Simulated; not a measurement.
The numbers below are computed, except where a source is named.
Re3+, 72 electrons, occupied as [Xe] 4f14 5d4. Code: a radial shooting solver on a logarithmic mesh with Libxc functionals. Model: Dirac Kohn-Sham, PBE, spin-unpolarised, spherical densities, finite nucleus; open shells fill j = l - 1/2 first; Fermi nuclear charge, rms radius 5.3698 fm.

Unscreened Slater integrals over Kohn-Sham orbitals (hartree). Large and small components are both included. Empty in this configuration: 5d5/2.

| integral | value |
|---|---|
| F0(5d3/2,5d3/2) | 0.54467 |
| F2(5d3/2,5d3/2) | 0.28437 |
| F0(5d3/2,4f7/2) | 0.70057 |
| F2(5d3/2,4f7/2) | 0.16694 |
| G3(5d3/2,4f7/2) | 0.055760 |
| G5(5d3/2,4f7/2) | 0.043622 |
| F0(5d3/2,4f5/2) | 0.70163 |
| F2(5d3/2,4f5/2) | 0.16454 |
| G1(5d3/2,4f5/2) | 0.060964 |
| G3(5d3/2,4f5/2) | 0.054158 |
| F0(5d3/2,5p3/2) | 0.61675 |
| F2(5d3/2,5p3/2) | 0.30822 |
| G1(5d3/2,5p3/2) | 0.37528 |
| G3(5d3/2,5p3/2) | 0.23181 |
| F0(5d3/2,5d5/2) | 0.53717 |
| F2(5d3/2,5d5/2) | 0.28033 |
| G2(5d3/2,5d5/2) | 0.28006 |
| G4(5d3/2,5d5/2) | 0.18538 |
| F0(4f7/2,4f7/2) | 1.5763 |
| F2(4f7/2,4f7/2) | 0.76608 |
| F4(4f7/2,4f7/2) | 0.48418 |
| F6(4f7/2,4f7/2) | 0.34936 |
| F0(4f7/2,4f5/2) | 1.5878 |
| F2(4f7/2,4f5/2) | 0.77175 |
| F4(4f7/2,4f5/2) | 0.48779 |
| G2(4f7/2,4f5/2) | 0.76858 |
| G4(4f7/2,4f5/2) | 0.48588 |
| G6(4f7/2,4f5/2) | 0.35062 |
| F0(4f7/2,5p3/2) | 0.90034 |
| F2(4f7/2,5p3/2) | 0.28132 |
| G2(4f7/2,5p3/2) | 0.11767 |
| G4(4f7/2,5p3/2) | 0.096358 |
| F0(4f7/2,5d5/2) | 0.68335 |
| F2(4f7/2,5d5/2) | 0.15812 |
| F4(4f7/2,5d5/2) | 0.073980 |
| G1(4f7/2,5d5/2) | 0.057958 |
| G3(4f7/2,5d5/2) | 0.051639 |
| G5(4f7/2,5d5/2) | 0.040530 |
| F0(4f5/2,4f5/2) | 1.5995 |
| F2(4f5/2,4f5/2) | 0.77767 |
| F4(4f5/2,4f5/2) | 0.49159 |
| F0(4f5/2,5p3/2) | 0.90242 |
| F2(4f5/2,5p3/2) | 0.27822 |
| G2(4f5/2,5p3/2) | 0.11399 |
| G4(4f5/2,5p3/2) | 0.093800 |
| F0(4f5/2,5d5/2) | 0.68434 |
| F2(4f5/2,5d5/2) | 0.15582 |
| F4(4f5/2,5d5/2) | 0.072432 |
| G1(4f5/2,5d5/2) | 0.055653 |
| G3(4f5/2,5d5/2) | 0.050024 |
| G5(4f5/2,5d5/2) | 0.039359 |
| F0(5p3/2,5p3/2) | 0.73308 |
| F2(5p3/2,5p3/2) | 0.39562 |
| F0(5p3/2,5d5/2) | 0.60537 |
| F2(5p3/2,5d5/2) | 0.29863 |
| G1(5p3/2,5d5/2) | 0.35798 |
| G3(5p3/2,5d5/2) | 0.22117 |
| F0(5d5/2,5d5/2) | 0.53003 |
| F2(5d5/2,5d5/2) | 0.27682 |
| F4(5d5/2,5d5/2) | 0.18320 |

Timing: the run behind this took 0.16 s on one thread (processor not recorded).
